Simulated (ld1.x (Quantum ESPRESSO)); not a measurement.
## Transferability test, PAW potential for cobalt

```json
{"Element": "cobalt (Co)", "Generator": "ld1.x (Quantum ESPRESSO) 7.5", "Type": "PAW", "Functional": "PBEsol", "Relativity": "scalar-relativistic", "Frozen core": "[Ar]", "Valence charge": "9", "Reference configuration": "3d7 4s1.5 4p0.5", "Partial waves": "4s (bound): rcut 1.60, rcutus 1.90 bohr; 4s channel at 0.15 Ry: rcut 1.60, rcutus 1.90 bohr; 4p (bound): rcut 2.45, rcutus 2.85 bohr; 4p channel at 0.25 Ry: rcut 2.45, rcutus 2.85 bohr; 3d (bound): rcut 1.65, rcutus 1.90 bohr; 3d channel at 1.65 Ry: rcut 1.65, rcutus 1.90 bohr", "Local potential": "all-electron potential smoothed inside 1.55 bohr (lloc = -1)", "Core correction": "Bessel-smoothed model core inside 1.60 bohr", "Augmentation charge": "BESSEL, radius 1.30 bohr"}
```

Energies are relative to the spin-unpolarised reference configuration 3d7 4s1.5 4p0.5; without spin polarisation the order of configurations can differ from experiment. Not all tests gave a result: test run stopped at test 4 of 7 (negative rho). The frozen-core shift is the all-electron ΔE with the core orbitals held at their reference shape minus the fully relaxed ΔE.

```tsv
valence configuration	charge	ΔE all-electron (eV)	error AE − PS (meV)	frozen-core shift (meV)
3d7 4s2 4p0	0	-2.156	-0.1	-0.1
3d7 4s1 4p0	+1	6.889	-2.8	+1.5
3d7 4s0 4p0	+2	23.586	-20	+8.7
```

A variational frozen-core shift is positive and of second order in the change. This column holds negative values, so the frozen-core run of ld1.x carries numerical noise or an error of first order here, and the column gives no more than the rough size of the effect.

Note: ghost state, extra bound levels that the all-electron valence spectrum of the same l lacks: s at -28.1 eV. A true bound ghost makes a file unfit for plane-wave use.

Time and hardware: the run behind this took 1.6 s of wall time on one thread (processor not recorded).
